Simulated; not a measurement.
Gas-phase electronic energies from the program, PBE0-D4/def2-TZVP geometries. CCSD(T)/CBS adds triple-zeta CCSD(T) − MP2 to the extrapolated MP2 energy (def2 sets, frozen cores). Functionals use def2-TZVPP. For Ga, Se outer-core shells are correlated without core-valence functions, which leaves a few kJ/mol of doubt a bond. Scalar relativity is left out up to krypton. One conformer a species, not always the lowest.

Consider the formal exchange of groups at the Se–C bond: `C[Se]CC=S` + `[F][GaH][F]` → `C[Se][Ga]([F])[F]` + `CC=S`.

`C[Se]CC=S`:

Z-matrix (Å, degrees):
```
C
Se 1 1.936
H 1 1.088 2 110.4
H 1 1.090 2 110.1 3 122.2
H 1 1.090 2 106.1 3 -119.1
C 2 1.968 1 97.9 3 -67.5
C 6 1.472 2 105.0 1 -71.4
H 6 1.088 2 109.6 1 50.7
H 6 1.092 2 104.4 1 169.8
S 7 1.616 6 125.2 2 103.9
H 7 1.092 6 114.6 2 -72.9
```

`[F][GaH][F]`:

```xyz
4

F     0.217    1.665   -0.140
Ga   -0.002   -0.046    0.092
F    -0.188   -0.889   -1.419
H    -0.027   -0.730    1.467
```

`C[Se][Ga]([F])[F]`:

Z-matrix (Å, degrees):
```
C
Se 1 1.965
H 1 1.086 2 110.3
H 1 1.086 2 110.6 3 122.8
H 1 1.088 2 105.2 3 -118.5
Ga 2 2.281 1 97.1 3 -68.2
F 6 1.740 2 124.8 1 179.1
F 6 1.746 2 121.2 1 -1.3
```

`CC=S`:

```xyz
7

C     0.135    0.581   -0.313
C    -0.122   -0.730    0.329
S    -1.042   -0.993    1.621
H    -0.178    0.547   -1.363
H     1.212    0.782   -0.325
H    -0.384    1.390    0.199
H     0.378   -1.578   -0.148
```

```tsv
level	ΔE (kJ/mol)
ωB97M-V	-122.0
HF/def2-QZVPP	-143.3
```

**Question.** What does CCSD(T)/CBS give? (Best estimate.)

**Answer.** Computed: -123.0 kJ/mol. The listed levels differ from it by 1.0, -20.3 kJ/mol.

Largest T1 diagnostic among the species: 0.016.

In def2-TZVPP, CCSD(T) changes the Hartree–Fock value by +23.4 kJ/mol (the triples alone add +4.4 kJ/mol) and MP2 changes it by +28.8 kJ/mol. From PBE to PBE0 (25 % exact exchange), in def2-TZVPP and without D4, ΔE moves by −6.1 kJ/mol.

CCSD(T)/CBS has its own doubt, a few kJ/mol and more with outer-core shells, so smaller differences from it don't rank the levels.

Wall times of runs on species here (4 to 11 atoms): PBE0-D4/def2-TZVPP single point (4 runs), 0.65 to 4.8 s each; B97M-V/def2-TZVPP single point (3 runs), 2 to 13 s each; PBE0-D4/def2-TZVP relaxation (4 runs), 4.8 to 55 s each; MP2/def2-QZVPP single point (3 runs), 7 to 45 s each; CCSD(T)/def2-QZVPP single point, 33 s; CCSD(T)/def2-TZVPP single point (4 runs), 3.2 s to 5.9 min each. They ran on 4 threads of Arm Neoverse V1 or Arm Neoverse V2. The hosts were shared, so the times are rough. The program was a development build.
